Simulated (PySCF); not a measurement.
All values below come from PySCF with r2SCAN-D4/def2-TZVP. All species are isolated molecules in the gas phase. One relaxed conformer stands for a flexible species; it need not be the lowest. Excitations are Tamm–Dancoff values on a coarser integration grid. The basis has no diffuse functions, so Rydberg states are missing or too high.

Reference species (SMILES): `C(/N)=C\C` (neutral, multiplicity 1).

- S1 excitation (TDA): 6.04 eV
- S1 oscillator strength: 0.014
- T1 excitation (TDA): 3.95 eV
- HOMO: -4.75 eV

Changed species: `C=CCN`.

Task: What does the change do to the S1 excitation (TDA), S1 oscillator strength, T1 excitation (TDA) and HOMO?

Result: the S1 excitation (TDA) drops by 0.55 eV, to 5.49 eV; the S1 oscillator strength falls by 0.014, to 0.000; the T1 excitation (TDA) rises by 0.41 eV, to 4.36 eV; the HOMO drops by 1.14 eV, to -5.89 eV.
